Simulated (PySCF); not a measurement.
Species: Nb(NMe)F3, CH3F3NNb (singlet state).
SMILES: `C[N]=[Nb]([F])([F])[F]`

The calculation used PBE0-D3(BJ)/def2-SVP geometry optimisation, gas phase, def2 core potentials past Kr (PySCF 2.14.0).

Masses are those of the commonest isotopes; rigid-rotor values at the optimised geometry. 

(1) Give the principal moments of inertia and the rotational constants in MHz.

(2) What kind of rotor is it?

(3) Where do the R-branch lines fall?

(4) Estimate the classical rotational partition function at 25 K, 50 K and 500 K.

Results:

(1) Ia = 186.15, Ib = 298.23, Ic = 299.09 u·Å²; 505379 MHz·u·Å²/I gives A = 2715, B = 1695, C = 1690 MHz.

(2) A prolate symmetric top, as the point group C3 requires two equal moments; the computed ones differ by 0.29 % because the geometry is symmetric only within the optimiser's tolerance; Ray's κ = -0.990.

(3) The dipole of 1.98 D lies along the symmetry axis, so ΔK = 0 and J+1 ← J falls at 2B(J+1) for every K: 3.38 GHz, 6.77 GHz, 10.15 GHz, 13.54 GHz, 16.92 GHz for J = 0 to 4.

(4) Point group C3, symmetry number σ = 3; q = (√π/σ)·√((kT/h)³/(ABC)), k/h = 20836.6 MHz/K: 2520 at 25 K, 7130 at 50 K, 225000 at 500 K.

No PBE0-D3(BJ)/def2-SVP frequencies stand behind this structure, so it isn't proved a minimum. These are rigid-rotor constants of the computed structure; measured ground-state constants (B0) also hold zero-point vibration.

Cost: the PBE0-D3(BJ)/def2-SVP geometry optimisation behind this (9 atoms in its input) took 2 min on one thread of Arm Neoverse V1, with a peak memory of 0.47 GiB. The host was shared with other jobs, which can slow a run.
